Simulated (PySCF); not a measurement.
C3H6Se.
SMILES with atom numbers: `[CH2:1]1[CH2:2][Se:3][CH2:4]1` (hydrogens: H5, H6 on C1; H7, H8 on C2; H9, H10 on C4)

Structure used (GFN2-xTB), in Å, numbered top down from 1:
```xyz
10
C3H6Se angstrom
C     -0.0008    0.7085   -0.1296
C     -1.1460   -0.2455    0.2085
Se     0.0923   -1.6441    0.8850
C      1.1475   -0.2998   -0.1282
H      0.1333    1.4438    0.6634
H     -0.1274    1.2400   -1.0737
H     -1.6738   -0.6199   -0.6674
H     -1.8556    0.1035    0.9552
H      1.3825   -0.6942   -1.1156
H      2.0569    0.0123    0.3799
```

A PySCF run (density fitting, gas phase, GFN2-xTB geometry) gave HOMO -5.83 eV, LUMO -0.88 eV, dipole 1.87 D and E = -2519.123 Eh.

Question: Which of these levels was it?
A. HSE06/pcSseg-1
B. wB97X-D/pcSseg-1
C. PBE0/pcSseg-1
D. B3LYP/def2-SVPD

Answer: D. It is B3LYP/def2-SVPD. All candidates on this geometry:

```tsv
level and settings	kind	basis functions	SCF cycles	E (Eh)	HOMO (eV)	LUMO (eV)	dipole (D)
HSE06/pcSseg-1, damping 0.2 at the start, DIIS from the seventh cycle	screened hybrid, exact exchange at short range	122	14	-2518.7500	-5.60	-0.79	1.86
B3LYP/def2-SVPD	global hybrid	149	11	-2519.1226	-5.83	-0.88	1.87
PBE0/pcSseg-1	global hybrid	122	11	-2518.7559	-6.02	-0.41	1.87
wB97X-D/pcSseg-1	range-separated hybrid	122	11	-2519.2133	-7.87	1.39	1.87
```

The nearest other candidate, by the summed differences of HOMO and LUMO, is HSE06/pcSseg-1: its HOMO differs by +0.23 eV and its LUMO by +0.09 eV. wB97X-D ran without the empirical dispersion term, which would shift the total energy alone. Cycle counts include a coarse-grid stage where the run had one.

Wall-clock times with 10 atoms in the input: PBE0/pcSseg-1 NMR shielding, 9.7 s; wB97X-D/pcSseg-1 NMR shielding, 11 s; TDDFT B3LYP/def2-SVPD, 14 s; HSE06/pcSseg-1 NMR shielding, 21 s. They ran on one thread of Intel Xeon Platinum 8488C (where recorded). Each time covers all that its run computed. Some hosts were shared with other jobs, which can slow a run.
